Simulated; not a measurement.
Reactions of `[GeH3][CH]1O[SiH2]O1`.

Isolated molecules relaxed with PBE0-D4/def2-TZVP; ΔE leaves out vibrations. CCSD(T)/CBS adds triple-zeta CCSD(T) − MP2 to the extrapolated MP2 energy (def2 sets, frozen cores). This one scheme is used for every species. DFT in def2-TZVPP. For Ge outer-core shells are correlated without core-valence functions, which leaves a few kJ/mol of doubt a bond. Scalar relativity is left out up to krypton. Each species was taken in one conformer, which may not be the lowest.

| reaction | B2PLYP (kJ/mol) | CCSD(T)/CBS(def2) (kJ/mol) |
| --- | --- | --- |
| `[GeH3][CH]1O[SiH2]O1` + H–F → `FC1O[SiH2]O1` + GeH₄ | -22 | -7 |
| `[GeH3][CH]1O[SiH2]O1` + `[OH][GeH3]` → `[GeH3][O][GeH3]` + `C1O[SiH2]O1` | -66 | -60 |
| `[GeH3][CH]1O[SiH2]O1` + SiH₄ → `[SiH3]C1O[SiH2]O1` + GeH₄ | -6 | -4 |
| `[GeH3][CH]1O[SiH2]O1` + `C[SiH2]C` → `C[SiH2][CH2][GeH3]` + `C1O[SiH2]O1` | -19 | -23 |
| `[GeH3][CH]1O[SiH2]O1` + `OB(O)O` → `OB(O)[O][GeH3]` + `C1O[SiH2]O1` | -63 | -56 |
| `[GeH3][CH]1O[SiH2]O1` + silanol → `[SiH3][O][GeH3]` + `C1O[SiH2]O1` | -71 | -64 |
| `[GeH3][CH]1O[SiH2]O1` + `NB(O)F` → `OB(F)[NH][GeH3]` + `C1O[SiH2]O1` | -46 | -43 |
| `[GeH3][CH]1O[SiH2]O1` + `OC(F)F` → `O[C](F)(F)[GeH3]` + `C1O[SiH2]O1` | 22 | 23 |

Largest T1 diagnostic: 0.013, for `[SiH3]C1O[SiH2]O1`.

Wall times of runs on species here (2 to 14 atoms): PBE0-D4/def2-TZVPP single point (19 runs), 0.15 to 4.1 s each on 2 to 4 threads, plus one NVIDIA H100 GPU for one of the runs; PBE0-D4/def2-TZVP vibrational analysis (13 runs), 1.2 s to 2.2 min each on 2 to 4 threads. They ran on various AMD EPYC, Arm Neoverse and Intel Xeon processors (where recorded). Some hosts and some GPUs were shared, and the program was a development build.
